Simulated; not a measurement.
Polarisability of the rutherfordium ion Rf4+, [Rn] 5f14, at imaginary frequency. Method: non-relativistic Kohn-Sham, LDA (Slater exchange, Perdew-Wang correlation), spin-polarised, spherical densities, point nucleus; relativity is left out, which matters for an element this heavy; computed with a radial shooting solver on a logarithmic mesh with Libxc functionals. Response by self-consistent Sternheimer equations with the Hartree and adiabatic LDA kernel.

w (hartree)  alpha1(iw) (bohr^3)  alpha2(iw) (bohr^5)
0.00266                    4.783                10.76
0.0143                     4.782                10.76
0.0360                     4.780                10.76
0.0697                     4.772                10.75
0.118                      4.753                10.72
0.186                      4.710                10.66
0.280                      4.622                10.54
0.413                      4.450                10.30
0.605                      4.133                9.832
0.892                      3.600                8.951
1.35                       2.827                7.438
2.12                       1.924                5.254
3.59                       1.092                2.882
6.94                      0.4647                1.108
17.5                      0.1121               0.2341

Static values: alpha1 = 4.783 bohr^3 (0.7087 angstrom^3; uncoupled 9.327), alpha2 = 10.76 bohr^5, alpha3 = 58.67 bohr^7. C6 = 30.04, C8 = 369.2, triple-dipole C9 = 100.9 atomic units. One-pole (London) frequency 4 C6 / (3 alpha1^2) = 1.751 hartree, against 2.451 for minus the highest occupied eigenvalue. The dipole shielding factor is 0.962, as the force sum rule N/Z = 0.962 demands.

Cost: the calculation behind this took 2.7 s (wall time) on one thread (processor not recorded).
